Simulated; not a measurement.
Start from `[CH3][Al]([CH3])[CH2]F` and change one atom or group to get `[CH3][Al]([CH3])[C]#N`.

PBE0-D4/def2-TZVP geometries, multiplicity 1. Each molecule was computed in one conformer, which needn't be the lowest.

| property | `[CH3][Al]([CH3])[CH2]F` |
| --- | --- |
| HOMO–LUMO gap (PBE0/def2-TZVPP) / eV | 6.73 |
| LUMO energy (B3LYP/def2-TZVPP) / eV | -0.88 |
| size of the dipole moment (B3LYP/def2-TZVPP) / D | 1.92 |
| size of the dipole moment (ωB97M-V/def2-TZVPP) / D | 1.92 |
| HOMO energy (ωB97M-V/def2-TZVPP) / eV | -9.65 |
| LUMO energy (ωB97M-V/def2-TZVPP) / eV | 0.90 |

(1) What does the change do to each property? (An estimate is asked.)

Results:

(1) The calculation gave: 
```json
{"property": "HOMO–LUMO gap (PBE0/def2-TZVPP) / eV", "`[CH3][Al]([CH3])[C]#N`": "6.76", "shift": "0.03"}
{"property": "LUMO energy (B3LYP/def2-TZVPP) / eV", "`[CH3][Al]([CH3])[C]#N`": "-1.88", "shift": "-1.00"}
{"property": "size of the dipole moment (B3LYP/def2-TZVPP) / D", "`[CH3][Al]([CH3])[C]#N`": "4.27", "shift": "2.35"}
{"property": "size of the dipole moment (ωB97M-V/def2-TZVPP) / D", "`[CH3][Al]([CH3])[C]#N`": "4.29", "shift": "2.37"}
{"property": "HOMO energy (ωB97M-V/def2-TZVPP) / eV", "`[CH3][Al]([CH3])[C]#N`": "-10.63", "shift": "-0.98"}
{"property": "LUMO energy (ωB97M-V/def2-TZVPP) / eV", "`[CH3][Al]([CH3])[C]#N`": "0.05", "shift": "-0.85"}
```

Dipoles are sizes alone; their direction can turn.

B3LYP here is the variant with VWN-RPA as its local correlation; programs differ in this.

Positive LUMOs are unbound, so they and the gaps depend on the basis.

Wall-clock times of runs on species here (11 to 13 atoms): PBE0-D4/def2-TZVPP single point (2 runs), 2.5 to 2.6 s each; B97M-V/def2-TZVPP single point (2 runs), 8 to 8.5 s each; wB97M-V/def2-TZVPP single point (2 runs), 10 s each; PBE0-D4/def2-TZVP relaxation (2 runs), 14 to 21 s each; PBE0-D4/def2-TZVP vibrational analysis (2 runs), 2.2 to 2.6 min each. They ran on 4 threads of Arm Neoverse V1 or Arm Neoverse V2. The hosts were shared with other jobs. The program was a development build.
